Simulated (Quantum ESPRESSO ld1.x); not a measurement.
All-electron atom: At in [Hg] 6p5.

Calculated with ld1.x of Quantum ESPRESSO 7.5: non-relativistic Kohn-Sham, revPBE, spin-unpolarised, spherical densities, point nucleus; relativity is left out, which matters for an element this heavy.

Energy parts (hartree):
part                      energy
total                 -21270.963
kinetic                21266.220
electron-nucleus      -50568.262
Hartree                 8415.435
exchange-correlation    -384.355

Orbitals (lengths in bohr, moments of r in powers of bohr; r(90%) holds 90 % of the orbital's charge):
\begin{tabular}{lrrr}
orbital & occ. & eigenvalue (hartree) & r(90%) \\ \hline
1s & 2 & -3129.48 & 0.0316 \\
2s & 2 & -532.094 & 0.114 \\
2p & 6 & -513.150 & 0.102 \\
3s & 2 & -129.095 & 0.273 \\
3p & 6 & -120.009 & 0.265 \\
3d & 10 & -103.056 & 0.239 \\
4s & 2 & -29.8572 & 0.580 \\
4p & 6 & -25.8044 & 0.588 \\
4d & 10 & -18.2996 & 0.606 \\
4f & 14 & -8.04873 & 0.641 \\
5s & 2 & -5.45557 & 1.25 \\
5p & 6 & -4.02650 & 1.34 \\
5d & 10 & -1.63953 & 1.63 \\
6s & 2 & -0.54974 & 3.20 \\
6p & 5 & -0.24841 & 4.00 \\
\end{tabular}

The highest occupied level is 6p at -6.760 eV. Virial ratio -V/T = 2.00022. The density falls to 0.001 e/bohr^3 at r = 4.72 bohr. For comparison, the ionisation energy in NIST's Atomic Spectra Database is 9.318 eV (measured). In exact Kohn-Sham theory the highest level is minus the ionisation energy, but local and semilocal functionals leave it too shallow, through self-interaction and a potential that decays too fast; potentials with the right tail come closer. Summed over all electrons, <r^2> = 80.80 bohr^2, which gives a Langevin (diamagnetic) susceptibility term of -64 x 10^-6 cm^3/mol.

Beside tabulated values, note that spin-unpolarised runs miss the spin-polarisation part of the exchange energy of open shells.

Cost: the calculation behind this took 0.82 s of wall time on one thread (processor not recorded).
